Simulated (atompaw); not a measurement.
**LDA (PW92) PAW (atompaw) dataset for Hf (Z = 72), scalar-relativistic all-electron reference.**

atompaw 4.2.0.5 was run on this input:

```
Hf 72
LDA-PW scalarrelativistic loggrid 2001 logderivrange -5 5 251
6 6 5 4 0 0
6 0 1.75
6 1 0.25
5 2 2
0 0 0
c
c
c
c
c
v
c
c
c
v
v
c
c
v
c
2
2.85 2.40 2.60 2.05
y
0.05
n
n
y
0.6
n
custom polynom gramschmidtortho gaussian
3 0 vpsmatchnc
2.85
2.85
1.95
2.65
2.85
2.40
PWSCFOUT
UPFDX 0.0125d0 UPFXMIN -7.d0 UPFZMESH 72.d0
END
```

Command:

```bash
atompaw < Hf.input > Hf.log
```

The program printed (summary file):

```
Completed calculations for Hf (AE)

 Exchange-correlation type: LDA, Perdew-Wang correlation

 Radial integration grid is logarithmic
 r0 =   9.4764859E-05 h =   6.8230699E-03   n =      2001 rmax =   8.0000000E+01

 Scalar relativistic calculation

 AEatom converged in  47 iterations
   nz     =  72.00
   delta  =       7.654246838284E-16

 All Electron Orbital energies:
  n  l      occupancy      energy
  1  0      2.0000000E+00 -4.7945062E+03
  2  0      2.0000000E+00 -8.2005825E+02
  3  0      2.0000000E+00 -1.8683329E+02
  4  0      2.0000000E+00 -3.7613458E+01
  5  0      2.0000000E+00 -4.9655295E+00
  6  0      1.7500000E+00 -4.0492260E-01
  2  1      6.0000000E+00 -7.2033551E+02
  3  1      6.0000000E+00 -1.5704671E+02
  4  1      6.0000000E+00 -2.7836848E+01
  5  1      6.0000000E+00 -2.6531645E+00
  6  1      2.5000000E-01 -1.2206657E-01
  3  2      1.0000000E+01 -1.2173220E+02
  4  2      1.0000000E+01 -1.5203197E+01
  5  2      2.0000000E+00 -2.3433964E-01
  4  3      1.4000000E+01 -1.2802149E+00

 Total energy
   Total                    :   -30138.33081191757083

 ---
 Completed calculations for Hf (SC)

 Exchange-correlation type: LDA, Perdew-Wang correlation

 Radial integration grid is logarithmic
 r0 =   9.4764859E-05 h =   6.8230699E-03   n =      2001 rmax =   8.0000000E+01

 Scalar relativistic calculation

 SCatom converged in   1 iterations
   nz     =  72.00
   delta  =       3.636763989376E-17

 Valence Electron Orbital energies:
  n  l      occupancy      energy
   6  0      1.7500000E+00 -4.0492260E-01
   5  1      6.0000000E+00 -2.6531645E+00
   6  1      2.5000000E-01 -1.2206657E-01
   5  2      2.0000000E+00 -2.3433964E-01

 Total energy
   Total                    :   -30138.33081191860038
   Valence                  :     -645.84742105241241

 PAW parameters:
       lmax =            2
         rc =    2.8643362375045638
        irc =         1513
   rc_shape =    2.4151315163096023
    rc_vloc =    2.6033793454503096
    rc_core =    2.0503142737499269
   Vloc: VPS match (norm-conservation) with l= 3;e=   0.0000E+00
   Projector type: polynomial pseudization + Gram-Schmidt ortho.
   Gaussian compensation charge shape with gausstol =   1.0000E-04

 Number of basis functions     6
 No.   n  nodes  l      Energy         Cp coeff         Occ
  1    6    5    0   -0.4049226E+00  0.1000000E+01  0.1750000E+01
  2  999    6    0    0.5000000E-01  0.1215594E-01  0.0000000E+00
  3    5    3    1   -0.2653165E+01  0.1000000E+01  0.6000000E+01
  4    6    4    1   -0.1220666E+00  0.1047484E+01  0.2500000E+00
  5    5    2    2   -0.2343396E+00  0.1000000E+01  0.2000000E+01
  6  999    3    2    0.6000000E+00  0.6955348E+00  0.0000000E+00

 Eigenvalues of overlap operator (in the basis of projectors):
    1        5.58480772E-01
    2        1.84579223E+00
    3        2.83078434E+00
    4        6.19331964E+01
    5        3.68932085E+03
    6        5.43130292E+03

 Orbital leakage outside PAW augmentation regions
   orb  is_core?  %out_of_sphere
   1 0    T           0.00
   2 0    T           0.00
   3 0    T           0.00
   4 0    T           0.00
   5 0    T           0.08
   6 0    F          63.81
   2 1    T           0.00
   3 1    T           0.00
   4 1    T           0.00
   5 1    F           0.80
   6 1    F          89.80
   3 2    T          -0.00
   4 2    T           0.00
   5 2    F          29.24
   4 3    T           0.09

 Summary of PAW energies
   Total valence energy     :   -645.84741399392510
   Smooth energy            :     18.84070157158821
   One center               :   -664.68811556551327
   Smooth kinetic           :     20.98246933706247
   Vloc energy              :    -18.85359874272864
   Smooth exch-corr         :     -9.52942601461312
   One-center xc            :   -587.57360521389387
```

Note: ghost state, extra bound levels that the all-electron valence spectrum of the same l lacks: s at -72.3 eV. A true bound ghost makes a file unfit for plane-wave use.

The run took about 17 s on one core of a shared server CPU.
